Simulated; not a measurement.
C3H2O, SMILES C=C=C=O.

Geometry: r2SCAN-D4/def2-SVP.

Two levels are set side by side: PBE/def2-SVPD and ωB97X-V/def2-SVPD. Energy differences of separate SCF runs at the same geometry; the states with an electron removed or added have multiplicity 2 and 2. Differences are taken from unrounded values.

```csv
quantity,ωB97X-V,PBE,PBE minus ωB97X-V
vertical ionisation energy (eV),9.23,9.18,-0.05
vertical electron affinity (eV),0.60,0.55,-0.06
vertical singlet–triplet gap (eV),1.69,1.69,0.00
```
